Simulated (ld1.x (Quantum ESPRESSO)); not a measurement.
neon: ultrasoft pseudisation with PBEsol, scalar-relativistic reference atom.

ld1.x (Quantum ESPRESSO) 7.5 was run on this input:

```
&input
   title='Ne', zed=10., rel=1, dft='PBESOL', iswitch=3,
   config='[He] 2s2 2p5.5 3d-2',
   nld=3, rlderiv=1.85, eminld=-5.0, emaxld=5.0, deld=0.02
 /
 &inputp
   pseudotype=3, tm=.true., lloc=-1, rcloc=0.70,
   nlcc=.false.,
   which_augfun='PSQ', rmatch_augfun_nc=.true.,
   file_pseudopw='Ne.UPF', file_wfcaegen='ae.wfc', file_wfcncgen='nc.wfc', file_beta='beta', file_chi='chi', file_wfcusgen='us.wfc'
 /
6
2S  1  0   2.00   0.00  0.55  0.65  0.0
2S  1  0   0.00  -3.00  0.55  0.65  0.0
2P  2  1   5.50   0.00  1.45  1.70  0.0
2P  2  1   0.00  -0.60  1.45  1.70  0.0
3D  3  2  -2.00   0.30  1.10  1.30  0.0
3D  3  2  -2.00   1.85  1.10  1.30  0.0
 &test
   configts(1)='2s2 2p5.5'
 /
```

Command:

```bash
ld1.x < Ne.in > Ne.out
```

Resulting log (shortened: banner, matrices, multipoles, cross overlaps and the repeated all-electron block are left out):

```
Program LD1 v.7.5
     --------------------------- All-electron run ----------------------------

     Ne
     scalar relativistic calculation

     atomic number is 10.00
     dft =PBESOL   lsd =0 sic =0 latt =0  beta=0.20 tr2=1.0E-14
     Exchange-correlation= PBESOL
                           (   1   4  10   8   0   0   0)
     mesh =1113 r(mesh) =  99.22747 a.u. xmin = -7.00 dx = 0.01250
     1 Ry =  13.60569312 eV, c = 137.03599908

     n l     nl                  e(Ry)          e(Ha)          e(eV)
     1 0     1S 1( 2.00)       -61.6566       -30.8283      -838.8806
     2 0     2S 1( 2.00)        -3.3339        -1.6670       -45.3601
     2 1     2P 1( 5.50)        -1.6344        -0.8172       -22.2377

     final scf error:  4.8E-15 reached in  24 iterations

     Etot =    -256.694791 Ry,    -128.347395 Ha,   -3492.510552 eV

     Ekin =     256.572640 Ry,     128.286320 Ha,    3490.848604 eV
     Encl =    -614.549138 Ry,    -307.274569 Ha,   -8361.366985 eV
     Eh   =     124.818875 Ry,      62.409437 Ha,    1698.247308 eV
     Exc  =     -23.537168 Ry,     -11.768584 Ha,    -320.239479 eV

     normalization and overlap integrals

     s(1S/1S) =  1.000000  <r> =   0.1582  <r2> =    0.0338  r(max) =   0.1025
     s(2S/2S) =  1.000000  <r> =   0.8828  <r2> =    0.9466  r(max) =   0.6770
     s(2P/2P) =  1.000000  <r> =   0.9279  <r2> =    1.1328  r(max) =   0.6126

     ------------------------ End of All-electron run ------------------------

     --------------------- Generating US pseudopotential ---------------------

      Generating local potential from pseudized AE potential:
      Matching radius rcloc =   0.7000

      Local pseudo, rcloc= 0.703 Estimated cut-off energy=    48.79 Ry
      Wfc-us  2S rcutus= 0.652  Estimated cut-off energy=   103.52 Ry
      Wfc-us  2S rcutus= 0.652  Estimated cut-off energy=   104.06 Ry
      Wfc-us  2P rcutus= 1.686  Estimated cut-off energy=    28.82 Ry
      Wfc-us  2P rcutus= 1.686  Estimated cut-off energy=    51.68 Ry
      Wfc-us  3D rcutus= 1.313  Estimated cut-off energy=    59.31 Ry
      Wfc-us  3D rcutus= 1.313  Estimated cut-off energy=    60.84 Ry

     Q pseudized with Bessel functions
     Expected ecutrho=     777.0285 due to l1=  0   l2=  2

     ------------------- End of pseudopotential generation -------------------

     Computing logarithmic derivative in   1.85185
     Computing logarithmic derivative in   1.85185
     Computing the partial wave expansion
     R is outside the sphere for l=    0 j= 0.00
     R is outside the sphere for l=    0 j= 0.00
     R is outside the sphere for l=    1 j= 0.00
     R is outside the sphere for l=    1 j= 0.00
     R is outside the sphere for l=    2 j= 0.00
     R is outside the sphere for l=    2 j= 0.00

     ---------------------- Testing the pseudopotential ----------------------

     Ne
     scalar relativistic calculation

     atomic number is 10.00   valence charge is  8.00
     dft =PBESOL   lsd =0 sic =0 latt =0  beta=0.20 tr2=1.0E-14
     mesh =1113 r(mesh) =  99.22747 xmin = -7.00 dx = 0.01250

     n l     nl             e AE (Ry)        e PS (Ry)    De AE-PS (Ry)
     1 0     2S   1( 2.00)       -3.33390       -3.33399        0.00009
     2 1     2P   1( 5.50)       -1.63444       -1.63444        0.00000

     eps = 1.7E-16  iter =  5

     Etot =    -256.694791 Ry,    -128.347395 Ha,   -3492.510552 eV
     Etotps =   -68.363176 Ry,     -34.181588 Ha,    -930.128393 eV

     Ekin =      15.926842 Ry,       7.963421 Ha,     216.695724 eV
     Encl =    -160.286788 Ry,     -80.143394 Ha,   -2180.812851 eV
     Ehrt =      56.083660 Ry,      28.041830 Ha,     763.057071 eV
     Ecxc =     -11.032866 Ry,      -5.516433 Ha,    -150.109792 eV
     Epseu=      30.945976 Ry,      15.472988 Ha,     421.041454 eV

     ---------------------- End of pseudopotential test ----------------------
```

The ghost test of this file was not conclusive. Its overlap operator is not positive definite in a basis up to 400 Ry (lowest eigenvalue d -0.08), so the file is unfit for use: the generalised eigenproblem breaks down once the basis is large enough, and its test numbers describe a broken file.

Generation and configuration tests took about 1 s on one core of a shared server CPU.

Transferability test of the new file with ld1.x, input:

```
&input
   title='Ne', zed=10., rel=1, dft='PBESOL', iswitch=2,
   config='[He] 2s2 2p5.5 3d-2'
 /
 &test
   file_pseudo='Ne.UPF', nconf=7,
   configts(1)='2s2 2p5.5',
   configts(2)='2s2 2p6',
   configts(3)='2s2 2p5',
   configts(4)='2s2 2p4',
   configts(5)='2s2 2p3',
   configts(6)='2s2 2p2',
   configts(7)='2s1 2p6'
 /
```

```bash
ld1.x < Ne.test.in > Ne.test.out
```

Pseudopotential blocks of its output, shortened (energy terms left out; the distinct warnings before each block abridged to one line each):

```
     ---------------------- Testing the pseudopotential ----------------------

     n l     nl             e AE (Ry)        e PS (Ry)    De AE-PS (Ry)
     1 0     2S   1( 2.00)       -3.33390       -3.33399        0.00009
     2 1     2P   1( 5.50)       -1.63444       -1.63444        0.00000

     eps = 2.5E-15  iter =  4

     Etot =    -256.694791 Ry,    -128.347395 Ha,   -3492.510552 eV
     Etotps =   -68.363177 Ry,     -34.181588 Ha,    -930.128405 eV

     ---------------------- End of pseudopotential test ----------------------

          ---------------------- Testing the pseudopotential ----------------------

     n l     nl             e AE (Ry)        e PS (Ry)    De AE-PS (Ry)
     1 0     2S   1( 2.00)       -2.66067       -2.65989       -0.00079
     2 1     2P   1( 6.00)       -0.97536       -0.97653        0.00117

     eps = 4.0E-15  iter =  9

     Etot =    -257.344007 Ry,    -128.672003 Ha,   -3501.343580 eV
     Etotps =   -69.012764 Ry,     -34.506382 Ha,    -938.966486 eV
     dEtot_ae =      -0.649216 Ry
     dEtot_ps =      -0.649587 Ry,   Delta E=       0.000371 Ry

     ---------------------- End of pseudopotential test ----------------------

          ---------------------- Testing the pseudopotential ----------------------

     n l     nl             e AE (Ry)        e PS (Ry)    De AE-PS (Ry)
     1 0     2S   1( 2.00)       -4.07326       -4.07472        0.00146
     2 1     2P   1( 5.00)       -2.36552       -2.36358       -0.00194

     eps = 3.6E-16  iter = 11

     Etot =    -255.697717 Ry,    -127.848858 Ha,   -3478.944667 eV
     Etotps =   -67.366460 Ry,     -33.683230 Ha,    -916.567385 eV
     dEtot_ae =       0.997074 Ry
     dEtot_ps =       0.996717 Ry,   Delta E=       0.000358 Ry

     ---------------------- End of pseudopotential test ----------------------

          ---------------------- Testing the pseudopotential ----------------------

     n l     nl             e AE (Ry)        e PS (Ry)    De AE-PS (Ry)
     1 0     2S   1( 2.00)       -5.72315       -5.72598        0.00283
     2 1     2P   1( 4.00)       -4.02023       -4.00738       -0.01285  !

     eps = 6.8E-15  iter = 10

     Etot =    -252.525473 Ry,    -126.262737 Ha,   -3435.784097 eV
     Etotps =   -64.200284 Ry,     -32.100142 Ha,    -873.489365 eV
     dEtot_ae =       4.169318 Ry
     dEtot_ps =       4.162893 Ry,   Delta E=       0.006425 Ry

     ---------------------- End of pseudopotential test ----------------------

          Warning: n=2, l=1 expected 0 nodes, found 1
     ---------------------- Testing the pseudopotential ----------------------

     n l     nl             e AE (Ry)        e PS (Ry)    De AE-PS (Ry)
     1 0     2S   1( 2.00)       -7.57394       -7.56883       -0.00511  !
     2 1     2P   1( 3.00)       -5.90806       -5.86366       -0.04441  !

     eps = 3.7E-15  iter =  9

     Etot =    -247.580062 Ry,    -123.790031 Ha,   -3368.498347 eV
     Etotps =   -59.280957 Ry,     -29.640478 Ha,    -806.558505 eV
     dEtot_ae =       9.114729 Ry
     dEtot_ps =       9.082220 Ry,   Delta E=       0.032509 Ry

     ---------------------- End of pseudopotential test ----------------------

          ---------------------- Testing the pseudopotential ----------------------

     n l     nl             e AE (Ry)        e PS (Ry)    De AE-PS (Ry)
     1 0     2S   1( 2.00)       -9.60279       -9.57207       -0.03072  !
     2 1     2P   1( 2.00)       -8.00855       -7.89952       -0.10904  !

     eps = 4.1E-15  iter = 10

     Etot =    -240.638971 Ry,    -120.319486 Ha,   -3274.059999 eV
     Etotps =   -52.413139 Ry,     -26.206569 Ha,    -713.117078 eV
     dEtot_ae =      16.055819 Ry
     dEtot_ps =      15.950038 Ry,   Delta E=       0.105781 Ry

     ---------------------- End of pseudopotential test ----------------------

          ---------------------- Testing the pseudopotential ----------------------

     n l     nl             e AE (Ry)        e PS (Ry)    De AE-PS (Ry)
     1 0     2S   1( 1.00)       -4.08901       -4.09492        0.00590  !
     2 1     2P   1( 6.00)       -2.37608       -2.38149        0.00541  !

     eps = 7.2E-17  iter =  9

     Etot =    -253.987349 Ry,    -126.993674 Ha,   -3455.673927 eV
     Etotps =   -65.654167 Ry,     -32.827084 Ha,    -893.270455 eV
     dEtot_ae =       2.707442 Ry
     dEtot_ps =       2.709009 Ry,   Delta E=      -0.001567 Ry

     ---------------------- End of pseudopotential test ----------------------
```
